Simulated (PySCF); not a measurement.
## A series of derivatives of tetramethylene sulfoxide

Parent skeleton `[O:1]=[S:2]1[CH2:3][CH2:4][CH2:5][CH2:6]1`; one hydrogen on atom 4 is replaced by X. Hydrogens on one atom are averaged.

[PySCF 2.14: shielding tensors at PBE0/pcSseg-1 (GIAO); structure optimised with GFN2-xTB; non-relativistic; one computed conformer; rapidly exchanging positions averaged; no solvent model]

Chemical shifts δ = σref − σ; ¹⁷O (σref 336.08) against H2O; CS2 for ³³S (σref 503.73); ¹³C (σref 186.93), ¹H (σref 31.72) vs TMS, all at this level.

Parent (X = H): O1 74.7, S2 366.5, C3 63.5, C4 31.2, C5 31.2, C6 63.5, H(C3) 2.62, H(C4) 2.09, H(C5) 2.09 ppm. Effects are Δδ = δ(X) − δ(H), positive for deshielding.

Problem. Order these by the shift of H(C4), most shielded first.
A. X = CH2NH2
B. X = CH2CF3
C. X = NHSiH3
D. X = CH=NMe

Solution. D (+0.39 ppm), A (+0.61 ppm), B (+1.05 ppm), C (+1.86 ppm).

Problem. Order these by the shift of H(C3), most shielded first.
A. X = CH2CF3
B. X = CH=NMe
C. X = CH2NH2

Solution. A (-0.45 ppm), C (-0.27 ppm), B (+0.08 ppm).

Experimental scales use liquid or dissolved standards, which lie at an offset from isolated H2O (liquid H2O: subtract about 36 ppm).

Time and hardware: 5 timed runs behind this (PBE0/pcSseg-1 NMR shielding; inputs of 14 to 20 atoms) needed 16 s to 1.8 min of wall time each (median 55 s), on one thread of Arm Neoverse V1 or Intel Xeon at 2.7 GHz (where recorded). Some hosts were shared with other jobs, which can slow a run.
